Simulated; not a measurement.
Results of a calculation; reference values are marked as such.
Species: Am17+. Configuration: [Xe] 4f14 5d10. Code: a radial shooting solver on a logarithmic mesh with Libxc functionals. Model: Dirac Kohn-Sham, LB94 model potential, spin-unpolarised, spherical densities, finite nucleus; Fermi nuclear charge, rms radius 5.9048 fm.

Unscreened Slater integrals over Kohn-Sham orbitals (hartree). Large and small components are both included.

integral,value
"F0(5d5/2,5d5/2)",1.1400
"F2(5d5/2,5d5/2)",0.60818
"F4(5d5/2,5d5/2)",0.41809
"F0(5d5/2,5d3/2)",1.1556
"F2(5d5/2,5d3/2)",0.61501
"G2(5d5/2,5d3/2)",0.61284
"G4(5d5/2,5d3/2)",0.42130
"F0(5d5/2,5p3/2)",1.1960
"F2(5d5/2,5p3/2)",0.63387
"G1(5d5/2,5p3/2)",0.79968
"G3(5d5/2,5p3/2)",0.50782
"F0(5d5/2,5p1/2)",1.2470
"G3(5d5/2,5p1/2)",0.46602
"F0(5d3/2,5d3/2)",1.1720
"F2(5d3/2,5d3/2)",0.62363
"F0(5d3/2,5p3/2)",1.2148
"F2(5d3/2,5p3/2)",0.64666
"G1(5d3/2,5p3/2)",0.82115
"G3(5d3/2,5p3/2)",0.52199
"F0(5d3/2,5p1/2)",1.2697
"G1(5d3/2,5p1/2)",0.78068
"F0(5p3/2,5p3/2)",1.2642
"F2(5p3/2,5p3/2)",0.68185
"F0(5p3/2,5p1/2)",1.3283
"G2(5p3/2,5p1/2)",0.66878
"F0(5p1/2,5p1/2)",1.4096

Timing: the run behind this took 0.11 s of wall time on one thread (processor not recorded).
